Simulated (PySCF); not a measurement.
The aim was a calculation of BiF3, triplet, at a GFN2-xTB geometry (such geometries of metal compounds can be far from the true shape) (a higher spin typed on purpose: for a closed-shell molecule this is an excited state) (core potentials on Bi) with PBE0/def2-SVP, IEF-PCM(water) run with PySCF.

PySCF was given this input:
```python
from pyscf import gto, scf, dft, solvent

mol = gto.M(
    atom='''
Bi    0.00000000    0.00000000   -0.00000000
F    -1.74736879   -1.37539399    0.03711422
F    -0.31743573    2.20126518   -0.00706694
F     2.06480452   -0.82587120   -0.03004728
''',
    basis='def2-svp',
    ecp={'Bi': 'def2-svp'},
    spin=2,
    verbose=4,
)

mf = dft.UKS(mol)
mf.xc = 'pbe0'
mf = mf.PCM()
mf.with_solvent.method = 'IEF-PCM'
mf.with_solvent.eps = 1.78
mf.kernel()
```

The log (banner, timings and long lists left out):

```
PySCF version 2.14.0

[INPUT] verbose = 4
[INPUT] num. atoms = 4
[INPUT] num. electrons = 50
[INPUT] charge = 0
[INPUT] spin (= nelec alpha-beta = 2S) = 2
[INPUT] symmetry False subgroup None
[INPUT] Mole.unit = angstrom
[INPUT] Symbol           X                Y                Z      unit          X                Y                Z       unit  Magmom
[INPUT]  1 Bi     0.000000000000   0.000000000000   0.000000000000 AA    0.000000000000   0.000000000000   0.000000000000 Bohr   0.0
[INPUT]  2 F     -1.747368790000  -1.375393990000   0.037114220000 AA   -3.302048451713  -2.599117954473   0.070135711127 Bohr   0.0
[INPUT]  3 F     -0.317435730000   2.201265180000  -0.007066940000 AA   -0.599866591851   4.159788317741  -0.013354581139 Bohr   0.0
[INPUT]  4 F      2.064804520000  -0.825871200000  -0.030047280000 AA    3.901915043564  -1.560670382166  -0.056781129988 Bohr   0.0

nuclear repulsion = 181.138531272662
number of shells = 28
number of NR pGTOs = 133
number of NR cGTOs = 68
basis = def2-svp
ecp = {'Bi': 'def2-svp'}

******** <class 'pyscf.solvent._attach_solvent.PCMUKS'> ********
method = PCMUKS
initial guess = minao
damping factor = 0
level_shift factor = 0
DIIS = <class 'pyscf.scf.diis.CDIIS'>
diis_start_cycle = 1
diis_space = 8
diis_damp = 0
SCF conv_tol = 1e-09
SCF conv_tol_grad = None
SCF max_cycles = 50
direct_scf = True
direct_scf_tol = 1e-13
number electrons alpha = 26  beta = 24
XC library pyscf.dft.libxc version 7.1.2
    S. Lehtola, C. Steigemann, M. J. T. Oliveira, and M. A. L. Marques,  SoftwareX 7, 1–5 (2018)
XC functionals = pbe0
    C. Adamo and V. Barone,  J. Chem. Phys. 110, 6158 (1999)
    M. Ernzerhof and G. E. Scuseria,  J. Chem. Phys. 110, 5029 (1999)
radial grids:
    Treutler-Ahlrichs [JCP 102, 346 (1995); DOI:10.1063/1.469408] (M4) radial grids

becke partition: Becke, JCP 88, 2547 (1988); DOI:10.1063/1.454033
pruning grids: <function nwchem_prune>
grids dens level: 3
symmetrized grids: False
atomic radii adjust function: <function treutler_atomic_radii_adjust>
small_rho_cutoff = 0
******** <class 'pyscf.solvent.pcm.PCM'> (In testing) ********

WARN: PCM is an experimental feature. It is still in testing.
Features and APIs may be changed in the future.

lebedev_order = 29 (302 grids per sphere)
eps = 1.78
frozen = False
Set gradient conv threshold to 3.16228e-05
tot grids = 66232
PCM E_diel = -0.107218908164344
Solvent Energy = -0.107218908164344
init E= -486.852700115252

PCM E_diel = -0.000497305231147142
Solvent Energy = -0.000497305231147142
cycle= 1 E= -512.85210220023  delta_E=  -26  |g|= 1.19  |ddm|= 9.13

PCM E_diel = -0.0166728160294999
Solvent Energy = -0.0166728160294999
cycle= 2 E= -512.928216653897  delta_E= -0.0761  |g|= 1.21  |ddm|=  3.8
PCM E_diel = -0.00253675032079863
Solvent Energy = -0.00253675032079863
cycle= 3 E= -513.510063119027  delta_E= -0.582  |g|= 0.366  |ddm|= 1.65

PCM E_diel = -0.00445983764412433
Solvent Energy = -0.00445983764412433
cycle= 4 E= -513.55176810467  delta_E= -0.0417  |g|= 0.0888  |ddm|= 0.268

PCM E_diel = -0.00390278733036947
Solvent Energy = -0.00390278733036947
cycle= 5 E= -513.554800805661  delta_E= -0.00303  |g|= 0.00949  |ddm|= 0.0759

PCM E_diel = -0.00396610654541771
Solvent Energy = -0.00396610654541771
cycle= 6 E= -513.554896504118  delta_E= -9.57e-05  |g|= 0.00297  |ddm|= 0.0198

PCM E_diel = -0.00395156043211177
Solvent Energy = -0.00395156043211177
cycle= 7 E= -513.554895231924  delta_E= 1.27e-06  |g|= 0.00479  |ddm|= 0.00706

PCM E_diel = -0.00394530845121207
Solvent Energy = -0.00394530845121207
cycle= 8 E= -513.554904669708  delta_E= -9.44e-06  |g|= 0.000371  |ddm|= 0.00417

PCM E_diel = -0.00394466898853374
Solvent Energy = -0.00394466898853374
cycle= 9 E= -513.554904781829  delta_E= -1.12e-07  |g|= 0.000105  |ddm|= 0.000617

PCM E_diel = -0.0039449161403154
Solvent Energy = -0.0039449161403154
cycle= 10 E= -513.554904789213  delta_E= -7.38e-09  |g|= 3.06e-05  |ddm|= 0.000186

PCM E_diel = -0.00394488025755964
Solvent Energy = -0.00394488025755964
cycle= 11 E= -513.554904788321  delta_E= 8.92e-10  |g|= 5.95e-05  |ddm|= 7.04e-05

PCM E_diel = -0.00394485792494108
Solvent Energy = -0.00394485792494108
cycle= 12 E= -513.55490478973  delta_E= -1.41e-09  |g|= 2.59e-06  |ddm|= 4.82e-05

PCM E_diel = -0.00394485468576417
Solvent Energy = -0.00394485468576417
cycle= 13 E= -513.554904789735  delta_E= -5.12e-12  |g|= 9.59e-07  |ddm|= 5.12e-06

PCM E_diel = -0.00394485771964072
Solvent Energy = -0.00394485771964072
Extra cycle  E= -513.554904789735  delta_E= -5.68e-13  |g|= 8.78e-07  |ddm|= 2.56e-06
converged SCF energy = -513.554904789735  <S^2> = 2.0278394  2S+1 = 3.0185025
```

**Question.** Why isn't this the intended calculation, and what should change?

**Answer.** The optical dielectric constant of water was typed for the static one. The run ends without an error, but with the wrong result: -513.55490 Eh against -513.56226 Eh for the correct input (4.61 kcal/mol). Mend: 78.3553.
```diff
 mf.with_solvent.method = 'IEF-PCM'
-mf.with_solvent.eps = 1.78
+mf.with_solvent.eps = 78.3553
 mf.kernel()
```
